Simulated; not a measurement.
Consider the formal exchange of groups at a Ge–C bond: `[GaH2][CH2][GeH3]` + `C1=NC1` → `[GeH3][CH]1C=N1` + `[CH3][GaH2]`.

Program: an electronic-structure code. Geometries: PBE0-D4/def2-TZVP. ΔE: electronic, gas phase. CCSD(T)/CBS adds triple-zeta CCSD(T) − MP2 to the extrapolated MP2 energy (def2 sets, frozen cores). Functionals use def2-TZVPP. For Ga, Ge outer-core shells are correlated without core-valence functions, which leaves a few kJ/mol of doubt a bond. Scalar relativity is left out up to krypton.

(1) Is it downhill or uphill in electronic energy at CCSD(T)/CBS, and by how much? (Estimate.)

(2) What do these levels give: LDA (SPW92), r2SCAN-D4, BHLYP-D4, CAM-B3LYP-D4, ωB97X-V, r2SCAN0, MP2/def2-SVP, CCSD(T)/def2-TZVPP, SCS-MP2/def2-QZVPP, HF/CBS(def2), MP2/CBS(def2), CCSD/CBS(def2)? (An estimate is asked.)

Largest T1 diagnostic among the species: 0.012.

Results:

(1) The program gave: Uphill: ΔE = +18.1 kJ/mol.

(2) The calculation gave: LDA (SPW92) 14.2, r2SCAN-D4 15.1, BHLYP-D4 18.8, CAM-B3LYP-D4 14.7, ωB97X-V 15.8, r2SCAN0 17.3, MP2/def2-SVP 16.7, CCSD(T)/def2-TZVPP 18.1, SCS-MP2/def2-QZVPP 17.0, HF/CBS(def2) 19.2, MP2/CBS(def2) 17.7, CCSD/CBS(def2) 18.8 kJ/mol.

Leaving LDA and LC-ωPBE aside and taking each functional with its dispersion term where it has one, the values, not all of them listed here, spread over 7.1 kJ/mol, from BLYP-D4 to BHLYP-D4. From PBE to PBE0 (25 % exact exchange), in def2-TZVPP and without D4, ΔE moves by +3.1 kJ/mol.

Wall-clock times of runs on species here (6 to 10 atoms): BLYP-D4/def2-TZVPP single point (4 runs), 0.7 to 2.8 s each; CAM-B3LYP-D4/def2-TZVPP single point (4 runs), 1.2 to 4.7 s each; wB97X-V/def2-TZVPP single point (4 runs), 2.5 to 11 s each; PBE0-D4/def2-TZVP vibrational analysis (4 runs), 30 s to 3 min each. They ran on 2 to 4 threads of AMD EPYC 9R45 or Arm Neoverse V1 (where recorded). Some hosts were shared, and the program was a development build.
